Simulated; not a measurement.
`BC1=NCN1C` + `OB[SiH3]` → `BOB[SiH3]` + `CN1C=NC1`  (ligand exchange at a B–C bond)

Computed with an electronic-structure code on PBE0-D4/def2-TZVP structures; ΔE is electronic, products minus reactants. CCSD(T)/CBS is the MP2 limit (def2-TZVPP, def2-QZVPP) plus CCSD(T) − MP2 in def2-TZVPP, frozen cores. Functionals use def2-TZVPP. One conformer a species, not always the lowest.

| level | ΔE (kcal/mol) |
| --- | --- |
| r2SCAN | -19.9 |
| SCS-MP2/def2-QZVPP | -22.2 |

(1) What does CCSD(T)/CBS give? (Best estimate.)

Largest T1 diagnostic among the species: 0.014.

Results:

(1) The calculation gave: -21.2 kcal/mol. The listed levels differ from it by 1.3, -1.0 kcal/mol.

From PBE to PBE0 (25 % exact exchange), in def2-TZVPP and without D4, ΔE moves by −2.1 kcal/mol. In def2-TZVPP, CCSD(T) changes the Hartree–Fock value by +5.6 kcal/mol (the triples alone add +1.0 kcal/mol) and MP2 changes it by +5.5 kcal/mol.

CCSD(T)/CBS has its own doubt, a few kJ/mol and more with outer-core shells, so smaller differences from it don't rank the levels.

Wall times of runs on species here (8 to 13 atoms): PBE0-D4/def2-TZVPP single point (4 runs), 1.9 to 3.7 s each; PBE0-D4/def2-TZVP vibrational analysis (3 runs), 57 s to 4 min each. They ran on 2 to 4 threads of Arm Neoverse V1 or Arm Neoverse V2. The hosts were shared, and the program was a development build.
